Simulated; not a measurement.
The seaborgium ion Sg5+, configuration [Xe] 4f14 5d10 5f14 6p6 6d1 7p2 (not the ground configuration). Calculated with a radial shooting solver on a logarithmic mesh with Libxc functionals: scalar-relativistic Kohn-Sham, RPBE, spin-polarised, spherical densities, finite nucleus; open shells are filled with parallel spins first (spin-orbit coupling, left out, can overturn this in heavy ions); Fermi nuclear charge, rms radius 5.97 fm (estimated from 0.836 A^(1/3) + 0.57 fm).

Local quantities along the radius. ELF = 1/(1 + alpha^2) is the electron localisation function; alpha = (tau - tau_W)/tau_unif compares the Pauli kinetic energy density with that of the uniform gas (summed over spins); 4 pi r^2 rho is in e/bohr; r v_xc is r times the local exchange-correlation potential of spin up (hartree bohr). tau is taken from the large components.

r (bohr)	ELF	alpha	4 pi r^2 rho	r v_xc
0.0006484	1.000	0.01422	29.95	-0.1744
0.0008858	1.000	0.01725	42.63	-0.1938
0.0012	1.000	0.02158	58.87	-0.2204
0.00164	0.999	0.02848	79.74	-0.2557
0.002241	0.998	0.04001	104.1	-0.2984
0.003061	0.996	0.06090	129.4	-0.3467
0.004148	0.990	0.1011	150.3	-0.3958
0.005667	0.964	0.1919	161.7	-0.4427
0.007742	0.857	0.4093	158.4	-0.4785
0.01058	0.560	0.8859	144.8	-0.4989
0.01434	0.342	1.388	138.7	-0.5193
0.01958	0.439	1.130	160.0	-0.6166
0.02675	0.693	0.6656	201.8	-0.7733
0.03655	0.733	0.6039	216.5	-0.8781
0.04954	0.475	1.052	185.5	-0.8863
0.06768	0.382	1.273	177.4	-0.9494
0.09245	0.667	0.7064	213.7	-1.193
0.1263	0.571	0.8660	183.2	-1.233
0.1712	0.342	1.389	142.8	-1.196
0.2339	0.679	0.6872	164.9	-1.503
0.3195	0.553	0.8984	109.7	-1.425
0.4365	0.320	1.458	62.40	-1.254
0.5963	0.662	0.7151	62.75	-1.512
0.8081	0.494	1.012	39.39	-1.407
1.104	0.417	1.183	19.63	-1.274
1.508	0.369	1.306	7.864	-1.074
2.061	0.127	2.625	2.358	-0.7857
2.793	0.521	0.9594	1.282	-0.9629
3.815	0.439	1.131	0.3359	-0.5022
5.212	0.034	5.366	0.02063	-0.4579
7.12	0.000	106.9	0.0001652	-0.1016

On this mesh the ELF has minima near r = 0.014, 0.058, 0.17, 0.44, 0.95, 2.1 bohr, which separate the shells, and maxima near 0.031 (0.75), 0.11 (0.69), 0.27 (0.70), 0.60 (0.66), 1.3 (0.44), 3.3 (0.58).

The run behind this needed 0.39 s on one thread (processor not recorded).
